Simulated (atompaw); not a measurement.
How hard is this Be (Z = 4) PAW (atompaw) potential?

```
Element                 : beryllium (Be)
Generator               : atompaw 4.2.0.5
Type                    : PAW
Functional              : PBE
Relativity              : non-relativistic
Frozen core             : [He]
Valence charge          : 2
Reference configuration : 2s0.5 2p0 (charge +1.5)
Partial waves           : 2s (bound): rc 3.00 bohr; 2s channel at -0.1 Ry: rc 3.00 bohr; 2p (bound, empty): rc 3.00 bohr; 2p channel at -0.5 Ry: rc 3.00 bohr
Local potential         : troulliermartins scheme with l = 2 at 0.5 Ry, radius 2.10 bohr
Core correction         : smooth core density matched at 1.60 bohr
Augmentation charge     : sinc compensation charge, radius 2.60 bohr; PAW radius 3.00 bohr; waves and projectors: modrrkj vanderbiltortho
```

The pseudo-atom Hamiltonian at the reference potential is diagonalised in spherical Bessel functions j_l(qr) that vanish at 20 bohr, with q² up to the cutoff. All-electron valence levels (Ry): 2s -1.3241, 2p -1.0393.

How do the lowest levels (Ry) of each channel move with the cutoff, and are there ghosts?

```json
{"cutoff (Ry)": "8", "s #1": "-9.0356", "s #2": "-1.3240", "s #3": "-0.4412", "p #1": "-1.0390", "p #2": "-0.3688", "d #1": "-0.3468", "f #1": "-0.1490", "f #2": "-0.0491", "Σ f·Δε (mRy)": "0.0"}
{"cutoff (Ry)": "10", "s #1": "-16.1072", "s #2": "-1.3240", "s #3": "-0.4413", "p #1": "-1.0391", "p #2": "-0.3689", "d #1": "-0.3470", "f #1": "-0.1490", "f #2": "-0.0491", "Σ f·Δε (mRy)": "0.0"}
{"cutoff (Ry)": "400", "s #1": "-468.9785", "s #2": "-1.3241", "s #3": "-0.4413", "p #1": "-1.0393", "p #2": "-0.3689", "d #1": "-0.3473", "f #1": "-0.1490", "f #2": "-0.0491", "Σ f·Δε (mRy)": "0.0"}
```

Result: ghost state, extra bound levels that the all-electron valence spectrum of the same l lacks: s at -6380.8 eV (a true bound ghost makes a file unfit for plane-wave use); 10 mRy is reached at 6 Ry and 1 mRy at 6 Ry.

Run time: the atompaw run behind this took 0.3 s on one thread (processor not recorded).
